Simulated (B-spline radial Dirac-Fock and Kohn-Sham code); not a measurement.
## X-ray scattering factor of Sb³⁺

System: Sb³⁺ in the configuration [Kr] 4d10 5s1 5p1 (an excited configuration).

The run's input, task.json:

```json
{"items": [{
  "Z": 51,
  "q": 3,
  "cfg": [[1, 0, 2], [2, 0, 2], [2, 1, 6], [3, 0, 2], [3, 1, 6], [3, 2, 10], [4, 0, 2], [4, 1, 6], [4, 2, 10], [5, 0, 1], [5, 1, 1]],
  "A": 121,
  "rrms": 4.6802,
  "do": ["scatter"],
  "s": [0.0, 0.05, 0.1, 0.15, 0.2, 0.25, 0.3, 0.35, 0.4, 0.45, 0.5, 0.6, 0.7, 0.8, 0.9, 1.0, 1.1, 1.2, 1.4, 1.6, 1.8, 2.0, 2.5, 3.0, 3.5, 4.0, 5.0, 6.0],
  "pz": [0, 0.1, 0.2, 0.3, 0.4, 0.5, 0.6, 0.8, 1.0, 1.2, 1.4, 1.6, 1.8, 2.0, 2.5, 3.0, 4.0, 5.0, 7.0, 10.0, 15.0, 20.0, 30.0, 40.0, 60.0, 100.0],
  "hv_scatter": [1000, 2000, 5000, 8047.8, 20000, 50000, 500000, 1000000]
}]}
```

Launch: `python xray_run.py task.json out`

Model: relativistic Hartree-Fock (Dirac-Fock) wave functions, averaged over the configuration. Program: a radial atomic solver. f₀ is the Fourier transform of the spherical electron density, S the Waller-Hartree incoherent function, and s = sin θ/λ. The electron scattering factor follows from the Mott-Bethe formula f_e = 0.023934 Å⁻¹·(Z − f₀)/s².

```tsv
s (Å⁻¹)	f₀	S	f_e (Å)
0	48.000	0.000	–
0.05	47.427	0.673	34.204
0.1	45.846	2.334	12.336
0.15	43.581	4.334	7.892
0.2	40.977	6.293	5.997
0.25	38.283	8.133	4.870
0.3	35.645	9.870	4.083
0.35	33.138	11.517	3.490
0.4	30.806	13.082	3.021
0.45	28.679	14.574	2.638
0.5	26.770	16.007	2.320
0.6	23.612	18.720	1.821
0.7	21.226	21.217	1.454
0.8	19.411	23.442	1.181
0.9	17.957	25.361	0.976
1	16.702	26.994	0.821
1.1	15.545	28.391	0.701
1.2	14.435	29.610	0.608
1.4	12.323	31.692	0.472
1.6	10.429	33.459	0.379
1.8	8.858	34.992	0.311
2	7.640	36.327	0.259
2.5	5.837	38.975	0.173
3	4.946	40.902	0.122
3.5	4.291	42.350	0.091
4	3.676	43.455	0.071
5	2.613	44.933	0.046
6	1.908	45.786	0.033
```

f₀ starts at the number of electrons, 48, and has fallen to half at s ≈ 0.59 Å⁻¹. The sum of ⟨r²⟩ over the electrons is 31.77 bohr². For an ion f_e diverges as s goes to zero, because of the net charge.

Values without a named source are computed, but for edge energies of neutral atoms, which are taken from tables.
